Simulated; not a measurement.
Ideal-gas functions of CH4F2SSi (`CS[SiH](F)F`) at 600 K and 1 bar, from a frequency run at PBE0-D4/def2-TZVP.

Molar mass 114.19 g/mol, point group Cs (symmetry number 1), electronic degeneracy 1, moments of inertia 110.849, 234.976, 247.217 u Å². Harmonic wavenumbers (cm⁻¹, unscaled): 49, 106, 132, 228, 303, 387, 530, 718, 808, 822, 887, 940, 976, 993, 1351, 1470, 1477, 2297, 3076, 3173, 3175.

Use S(trans) = R[1.5 ln M + 2.5 ln T − 1.1517]; rotational temperatures θ = 24.2544 K / I; S(rot) = R[ln(√π/σ · √(T³/θAθBθC)) + 1.5]; for each mode x = 1.438777 ν̃/T, S = R[x/(eˣ − 1) − ln(1 − e⁻ˣ)] and H = RT x/(eˣ − 1); 1 cm⁻¹ = 0.0119627 kJ/mol; R = 8.31446 J/(mol·K).

Q: By hand: the entropy, in J/(mol·K).

A: Translation 182.5. Rotation: θ = 0.2188, 0.1032, 0.0981 K, giving 122.4. Vibration, mode by mode: 26.12, 19.73, 17.91, 13.44, 11.15, 9.23, 6.86, 4.75, 4.00, 3.90, 3.45, 3.12, 2.92, 2.82, 1.43, 1.14, 1.12, 0.22, 0.04, 0.04, 0.04, in all 133.4. Electronic 0.0. Sum 438.3 J/(mol·K).

Q: By hand: H − E and G − E in kJ/mol, counted from the electronic energy.

A: Zero-point energy ½ × 23898 × 0.0119627 = 142.9; thermal vibration 38.2; translation, rotation and pV give 4 RT = 20.0. H − E = 201.1 kJ/mol, and G − E = 201.1 − 600 × 438.3/1000 = -61.9 kJ/mol.

Vibration gives 30 % of the entropy, 63.8 J/(mol·K) of it from the modes under 150 cm⁻¹: soft modes count most, and the harmonic formula is weakest for them. The sum counts one conformer and one mirror image; others add a mixing term.

Wall times of runs on this molecule (9 atoms): PBE0-D4/def2-TZVP relaxation, 33 s; PBE0-D4/def2-TZVP vibrational analysis, 1.9 min. They ran on 4 threads of AMD EPYC 7R43. The hosts were shared with other jobs. The program was a development build.
